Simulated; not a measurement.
C9H7NO2Ru⁺, that is Ru(C5H4Me)(CO)2(CN) with one electron fewer. Total charge 1; doublet. Geometry r2SCAN-D4/def2-SVP, that of the neutral singlet; atoms count from 1.

```csv
atom,x (Å),y (Å),z (Å)
Ru1,-0.735,-0.525,0.437
C2,0.839,0.718,-0.625
C3,1.403,0.427,-1.978
C4,-0.285,1.560,-0.310
C5,-0.441,1.625,1.107
C6,0.604,0.825,1.691
C7,1.381,0.279,0.635
H8,1.817,-0.591,-2.017
H9,2.213,1.137,-2.220
H10,0.633,0.515,-2.758
H11,-0.918,2.063,-1.043
H12,-1.193,2.198,1.648
H13,0.769,0.664,2.756
H14,2.224,-0.403,0.750
C15,-2.067,-0.884,-0.811
O16,-2.882,-1.064,-1.606
C17,-1.752,-1.270,1.816
O18,-2.366,-1.696,2.692
C19,0.086,-2.297,0.045
N20,0.669,-3.281,-0.209
```

In the def2 sets Ru takes a core potential; there is no spin–orbit coupling.

Q: Estimate the Mulliken populations from the PBE0/def2-TZVP orbitals of the program.

A: 
```json
{"atom": "Ru1", "charge (e)": "0.47", "spin (α − β)": "0.59", "d electrons": "6.41"}
{"atom": "C2", "charge (e)": "0.14", "spin (α − β)": "0.11", "d electrons": "–"}
{"atom": "C3", "charge (e)": "-0.42", "spin (α − β)": "0.00", "d electrons": "–"}
{"atom": "C4", "charge (e)": "-0.15", "spin (α − β)": "-0.01", "d electrons": "–"}
{"atom": "C5", "charge (e)": "-0.09", "spin (α − β)": "-0.01", "d electrons": "–"}
{"atom": "C6", "charge (e)": "-0.09", "spin (α − β)": "0.08", "d electrons": "–"}
{"atom": "C7", "charge (e)": "-0.10", "spin (α − β)": "-0.03", "d electrons": "–"}
{"atom": "H8", "charge (e)": "0.19", "spin (α − β)": "0.00", "d electrons": "–"}
{"atom": "H9", "charge (e)": "0.20", "spin (α − β)": "0.02", "d electrons": "–"}
{"atom": "H10", "charge (e)": "0.17", "spin (α − β)": "0.00", "d electrons": "–"}
{"atom": "H11", "charge (e)": "0.20", "spin (α − β)": "0.00", "d electrons": "–"}
{"atom": "H12", "charge (e)": "0.21", "spin (α − β)": "0.00", "d electrons": "–"}
{"atom": "H13", "charge (e)": "0.21", "spin (α − β)": "0.00", "d electrons": "–"}
{"atom": "H14", "charge (e)": "0.21", "spin (α − β)": "0.00", "d electrons": "–"}
{"atom": "C15", "charge (e)": "0.04", "spin (α − β)": "0.00", "d electrons": "–"}
{"atom": "O16", "charge (e)": "-0.01", "spin (α − β)": "0.02", "d electrons": "–"}
{"atom": "C17", "charge (e)": "0.04", "spin (α − β)": "0.01", "d electrons": "–"}
{"atom": "O18", "charge (e)": "-0.01", "spin (α − β)": "0.01", "d electrons": "–"}
{"atom": "C19", "charge (e)": "-0.24", "spin (α − β)": "-0.11", "d electrons": "–"}
{"atom": "N20", "charge (e)": "0.02", "spin (α − β)": "0.32", "d electrons": "–"}
```
Mulliken values and Mayer orders depend strongly on the basis.

Q: Where does the spin sit?

A: Summed by element: Ru 0.59, C 0.03, H 0.02, O 0.03, N 0.32, of 1 unpaired in all. Largest on single atoms: Ru1 0.59, N20 0.32, C19 -0.11.

Q: And the Mayer bond orders between bonded heavy atoms (over 0.3)?

A: Ru1–C2 0.38 (2.27 Å); Ru1–C4 0.46 (2.26 Å); Ru1–C5 0.46 (2.27 Å); Ru1–C6 0.45 (2.28 Å); Ru1–C7 0.41 (2.27 Å); Ru1–C15 1.03 (1.86 Å); Ru1–C17 1.05 (1.87 Å); Ru1–C19 0.99 (1.99 Å); C2–C3 1.02 (1.49 Å); C2–C4 1.09 (1.44 Å); C2–C7 1.15 (1.44 Å); C4–C5 1.24 (1.43 Å); C5–C6 1.14 (1.44 Å); C6–C7 1.24 (1.42 Å); C15–O16 2.36 (1.15 Å); C17–O18 2.37 (1.15 Å); C19–N20 2.66 (1.17 Å).
